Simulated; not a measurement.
C₅H₁₆NSi₂, doublet, geometry from GFN2-xTB; R2SCAN/STO-3G.

This input is right and runs as meant.

The input:
Input:
```yaml
crystal:
  periodic: [false, false, false]
  atoms:
    - {symbol: C, position_ang: [2.27928006, -1.49503263, -0.28636687]}
    - {symbol: Si, position_ang: [1.60822025, -0.06450976, 0.78385682]}
    - {symbol: C, position_ang: [2.92110092, 1.31525255, 0.93231463]}
    - {symbol: N, position_ang: [0.23353877, 0.67175449, -0.00113866]}
    - {symbol: Si, position_ang: [-1.36585223, 0.05421541, -0.30893392]}
    - {symbol: C, position_ang: [-1.24774487, -1.71610386, -0.99088065]}
    - {symbol: C, position_ang: [-2.16695434, 1.21723223, -1.58841890]}
    - {symbol: C, position_ang: [-2.39794683, 0.03164064, 1.29546468]}
    - {symbol: H, position_ang: [2.42265964, -1.16150766, -1.31257292]}
    - {symbol: H, position_ang: [3.23645239, -1.84236497, 0.09062777]}
    - {symbol: H, position_ang: [1.60290620, -2.34177979, -0.30566430]}
    - {symbol: H, position_ang: [3.16179839, 1.72363772, -0.04810711]}
    - {symbol: H, position_ang: [3.83980862, 0.93237192, 1.36436644]}
    - {symbol: H, position_ang: [2.57956042, 2.13397503, 1.55798809]}
    - {symbol: H, position_ang: [0.31190178, 1.67291693, -0.10017321]}
    - {symbol: H, position_ang: [-2.21956968, -2.07161520, -1.31902489]}
    - {symbol: H, position_ang: [-0.88845223, -2.40259817, -0.23143553]}
    - {symbol: H, position_ang: [-0.57282074, -1.77357173, -1.83804018]}
    - {symbol: H, position_ang: [-1.59576374, 1.24569789, -2.51109199]}
    - {symbol: H, position_ang: [-2.23392096, 2.23325811, -1.21127187]}
    - {symbol: H, position_ang: [-3.17343406, 0.89521828, -1.83548865]}
    - {symbol: H, position_ang: [-2.52952395, 1.03192556, 1.69655917]}
    - {symbol: H, position_ang: [-3.38553702, -0.38682457, 1.12935625]}
    - {symbol: H, position_ang: [-1.91039838, -0.56483337, 2.06034593]}
basis:
  gaussian:
    orbitals: STO-3G
hamiltonian:
  xc: r2scan
magnetization: {spin_polarized: true, initial_magnetization: 1}
```

It converges to -824.00289 Eh.

Edit:
```diff
   xc: r2scan
-magnetization: {spin_polarized: true, initial_magnetization: 1}
```

Problem. What happens when this is run?

Solution. The magnetization block was left out for an open shell. The run ends without an error, but with the result of another method (restricted open-shell): -824.00267 Eh against -824.00289 Eh for the correct input (0.139 kcal/mol).

Edit:
Input:
```diff
   gaussian:
-    orbitals: STO-3G
+  orbitals: STO-3G
 hamiltonian:
```

Problem. What does the program do after this edit?

Solution. The block under gaussian lost its indent. The program stops before any SCF cycle: `Error: YAML parse error: error: line 29 column 11: 'gaussian:' is empty; name the basis at 'orbitals', or remove the key`.

Edit:
```diff
 crystal:
-  periodic: [false, false, false]
+  periodic: [true, true, true]
   atoms:
```

Problem. What happens when this is run?

Solution. periodic was left true beside a Gaussian basis. The program stops before any SCF cycle: `Error: YAML parse error: error: line 2 column 3: crystal: missing field 'lattice' (a structure is typed as 'lattice' and 'atoms', a molecule's as 'atoms' in Å alone, or read from a run's directory, 'checkpoint')`.

Edit:
```diff
-    - {symbol: H, position_ang: [3.83980862, 0.93237192, 1.36436644]}
+    - {symbol: H, position_ang: [3.19671323, 1.20038836, 1.06193017]}
```

Problem. What happens when this is run?

Solution. Two atoms were placed far too close. The run ends without an error, but with the wrong result: -820.96770 Eh against -824.00289 Eh for the correct input (3.04 Eh).

Edit:
```diff
 magnetization: {spin_polarized: true, initial_magnetization: 1}
+accuracy: tight
```

Problem. What happens when this is run?

Solution. accuracy has a value that isn't offered. The program stops before any SCF cycle: `Error: YAML parse error: error: line 34 column 1: unknown variant 'tight', expected one of low, medium, high`.
